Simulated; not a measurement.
Trial structure: [HfCl3(OSiH3)]+ (intended: bonds 3 Cl–Hf, 1 Hf–O, 3 H–Si, 1 O–Si), every atom displaced at random, sigma 0.30 A.

```xyz
9

Hf     0.6659     0.8347     0.9297
Cl     2.1083     1.5950     2.3611
Cl    -0.5034    -0.1954     2.8388
Cl    -1.1744     1.6710     0.2947
O      0.9165    -0.6742     0.2605
Si    -0.1328    -0.7648    -1.3382
H     -1.8276    -1.2340    -0.6361
H      0.3274    -1.7842    -1.8815
H     -0.3799     0.5520    -2.8289
```
Charge +1, spin multiplicity 2.

Problem. What does the optimisation end at, by B3LYP (VWN5)/def2-TZVP with def2 ECPs, unrestricted?

Solution. After 29 energy evaluations the energy has fallen by 165.3 kcal/mol and it has the intended connectivity, with Hf–O–Si opened to nearly linear (in the bent start, Hf and Si were close enough to count as bonded by distance). Against the start: No longer counted as bonds: Hf1–Si6 (2.89 → 3.65 Å). Newly counted as bonds: Si6–H7 (1.89 → 1.55 Å), Si6–H9 (2.00 → 1.48 Å). The end point (Cs): minimum.

Final geometry:
```xyz
9

Hf     0.1298     0.9226     1.5159
Cl     2.3983     1.5270     1.4998
Cl    -0.4166    -0.4925     3.2671
Cl    -1.2930     2.7446     1.3645
O      0.0327    -0.1141    -0.2030
Si    -0.0693    -0.9609    -1.6084
H     -1.5739    -1.3145    -1.5113
H      0.6881    -2.2248    -1.5398
H      0.1038    -0.0872    -2.7846
```

At the end point <S²> = 0.76. Spin–orbit coupling is left out, which matters for heavy atoms. The multiplicity was held at 2; other spin states were not compared, and one may lie lower. Bonds are judged by distance (1.2 times the sum of covalent radii, 1.32 for bridging hydrogen, 1.5 where pieces are held stiffly; atoms across a flat four-ring of two O, N, S or halogen bridges, and doubly bridged s-block atoms, are not joined).
